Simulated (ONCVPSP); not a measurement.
# uranium: variants of one ONCV potential

Base potential:

uranium, optimised norm-conserving Vanderbilt (ONCV), made with ONCVPSP 4.0.1 (PBE, scalar-relativistic). Core [Xe] 4f14 5d10, reference 5f3 6s2 6p6 6d1 7s1 (charge +1). Waves: 6s+7s: rc 2.05 bohr, ncon 4, nbas 7, qcut 5.1 1/bohr, 2 projectors; 6p: rc 2.50 bohr, ncon 4, nbas 8, qcut 6.9 1/bohr, 2 projectors, debl 3.1 Ha; 6d: rc 4.00 bohr, ncon 4, nbas 9, qcut 3.4 1/bohr, 2 projectors, debl 2.2 Ha; 5f: rc 2.00 bohr, ncon 3, nbas 7, qcut 7.9 1/bohr, 1 projector. Local part: polynomial inside 1.60 bohr (lpopt 3, dvloc0 4 Ha). Core correction: Teter function, fcfact 3.75, rcfact 1.6.

Cutoffs, loose and tight: the cutoffs (Ha) at which the residual kinetic energy of the hardest occupied pseudo-wave falls to 1 and 0.1 mHa per electron. They do not see the model core or the augmentation charge, which bear on the density cutoff. Test errors are all-electron minus pseudo excitation energies from the reference, over the configurations 5f3 6s2 6p6 6d1 7s2; 5f3 6s2 6p6 6d1 7s0; 5f3 6s2 6p6 6d0 7s0; 5f3 6s2 6p6 6d1 7s1 7p1. A dash means not determined; rows that change the core or the reference have their own tests.

```csv
change,outcome,"cutoff, loose","cutoff, tight",bound ghosts,GHOST(+) flags above zero,largest test error (meV)
base,generated,26 Ha,29 Ha,none,"s, d",-18
p: rc 3.02,"generated, projector energies reset by the program",26 Ha,29 Ha,none,"s, d",-17
functional PW91,generated,26 Ha,29 Ha,none,s,-12
p: rc 2.22,generated,26 Ha,29 Ha,none,"s, d",-18
"local potential polynomial inside 1.30 bohr (lpopt 5, dvloc0 4 Ha)",failed: oncvpsp: lschvkbb ERROR 1 0 100,–,–,–,–,–
```

What comes out with this change to the base: core correction Teter function, fcfact 6.4, rcfact 1.6?

outcome: generated; cutoff, loose: 26 Ha; cutoff, tight: 29 Ha; bound ghosts: none; GHOST(+) flags above zero: s, d; largest test error (meV): -44.

What comes out with this change to the base: all radii but the core radius scaled by about 1.16 (s 2.38, p 2.90, d 4.64, f 2.32 bohr); local potential polynomial inside 1.86 bohr (lpopt 3, dvloc0 4 Ha)?

outcome: generated; cutoff, loose: 23 Ha; cutoff, tight: 26 Ha; bound ghosts: none; GHOST(+) flags above zero: none; largest test error (meV): +35.

Time and hardware: 7 timed runs behind this (1 unconverged or failed) lasted 3.8 to 12 s of wall time each (median 11 s), on one thread (processor not recorded).
